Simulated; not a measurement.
Reactions of BClH₆OSi₂ (`BO[SiH]([SiH3])Cl`).

Computed with an electronic-structure code on PBE0-D4/def2-TZVP structures; ΔE is electronic, products minus reactants. CBS: MP2 limit from def2 TZ/QZ plus the TZ coupled-cluster correction, frozen cores. This one scheme is used for every species. DFT in def2-TZVPP. Each species was taken in one conformer, which may not be the lowest.

```csv
reaction,CCSD(T)/CBS(def2) (kJ/mol)
`BO[SiH]([SiH3])Cl` + NH₃ → `N[SiH]([SiH3])Cl` + `BO`,29
`BO[SiH]([SiH3])Cl` + `C[SiH3]` → `B[SiH2]C` + `O[SiH]([SiH3])Cl`,?
`BO[SiH]([SiH3])Cl` + `CC(O)F` → `BOC(C)F` + `O[SiH]([SiH3])Cl`,-3
`BO[SiH]([SiH3])Cl` + `C[SiH2]O` → `BO[SiH2]C` + `O[SiH]([SiH3])Cl`,-8
`BO[SiH]([SiH3])Cl` + `CNCN` → `BN(C)CN` + `O[SiH]([SiH3])Cl`,-24
`BO[SiH]([SiH3])Cl` + `C1C[SiH2]1` → `BC1C[SiH2]1` + `O[SiH]([SiH3])Cl`,?
`BO[SiH]([SiH3])Cl` + `C=O` → `O=C[SiH]([SiH3])Cl` + `BO`,103
`BO[SiH]([SiH3])Cl` + CH₃NH₂ → `CN[SiH]([SiH3])Cl` + `BO`,23
`BO[SiH]([SiH3])Cl` + `O[SiH](S)Cl` → `BO[SiH](S)Cl` + `O[SiH]([SiH3])Cl`,?
```

(1) Fill in the missing values. (An estimate is asked.)

Largest T1 diagnostic: 0.015, for `C=O`.

Answers

(1) The calculation gave: `BO[SiH]([SiH3])Cl` + `C[SiH3]` → `B[SiH2]C` + `O[SiH]([SiH3])Cl`: +159.4 kJ/mol; `BO[SiH]([SiH3])Cl` + `C1C[SiH2]1` → `BC1C[SiH2]1` + `O[SiH]([SiH3])Cl`: +67.2 kJ/mol; `BO[SiH]([SiH3])Cl` + `O[SiH](S)Cl` → `BO[SiH](S)Cl` + `O[SiH]([SiH3])Cl`: +2.5 kJ/mol.

Wall times of runs on species here (4 to 14 atoms): PBE0-D4/def2-TZVPP single point (21 runs), 0.35 to 10 s each; PBE0-D4/def2-TZVP vibrational analysis (16 runs), 4 s to 6.6 min each. They ran on 2 to 4 threads of various AMD EPYC, Arm Neoverse and Intel Xeon processors (where recorded). Some hosts were shared with other jobs. The program was a development build.
